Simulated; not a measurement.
Reactions of C$_{3}$H$_{8}$ClInO (`CC[O][In]([CH3])[Cl]`).

Gas-phase electronic energies from the program, PBE0-D4/def2-TZVP geometries. CCSD(T)/CBS is the MP2 limit (def2-TZVPP, def2-QZVPP) plus CCSD(T) − MP2 in def2-TZVPP, frozen cores. This one scheme is used for every species. No spin–orbit coupling; open shells (•) take unrestricted orbitals. def2 core potentials past Kr. For In outer-core shells are correlated without core-valence functions, which leaves a few kJ/mol of doubt a bond. Each species was taken in one conformer, which may not be the lowest.

```json
{"reaction": "`CC[O][In]([CH3])[Cl]` + `[AlH2][SiH3]` → `CC[SiH2][AlH2]` + `[CH3][In]([OH])[Cl]`", "CCSD/CBS(def2) (kJ/mol)": "-62"}
{"reaction": "`CC[O][In]([CH3])[Cl]` + H₂S → `[CH3][In]([SH])[Cl]` + `CCO`", "CCSD/CBS(def2) (kJ/mol)": "-59"}
{"reaction": "`CC[O][In]([CH3])[Cl]` + CH₃OH → `C[O][In]([CH3])[Cl]` + `CCO`", "CCSD/CBS(def2) (kJ/mol)": "4"}
{"reaction": "`CC[O][In]([CH3])[Cl]` + `[OH][Al]([OH])[F]` → `C[O][Al]([OH])[F]` + `C[O][In]([CH3])[Cl]`", "CCSD/CBS(def2) (kJ/mol)": "77"}
{"reaction": "`CC[O][In]([CH3])[Cl]` → `[CH3][InH][Cl]` + `CC=O`", "CCSD/CBS(def2) (kJ/mol)": "122"}
{"reaction": "`CC[O][In]([CH3])[Cl]` + H₂ → `CC[O][InH][CH3]` + HCl", "CCSD/CBS(def2) (kJ/mol)": "113"}
{"reaction": "`CC[O][In]([CH3])[Cl]` → `[CH3][In][Cl]`• + `CC[O]`•", "CCSD/CBS(def2) (kJ/mol)": "332"}
```

Problem. Give the CCSD(T)/CBS values in the same order. (Best estimate.)

Solution. The calculation gave: -62, -56, 5, 79, 126, 116, 347 kJ/mol.

Largest T1 diagnostic: 0.018, for `CC[O]`•.

Wall times of runs on species here (2 to 14 atoms): PBE0-D4/def2-TZVPP single point (18 runs), 0.05 to 12 s each on 2 to 4 threads, plus one NVIDIA H100 GPU for 2 of the runs; PBE0-D4/def2-TZVP vibrational analysis (15 runs), 0.15 s to 4 min each on 2 to 4 threads, plus one NVIDIA H100 GPU for one of the runs. They ran on various AMD EPYC and Arm Neoverse processors (where recorded). Some hosts and some GPUs were shared, and the program was a development build.
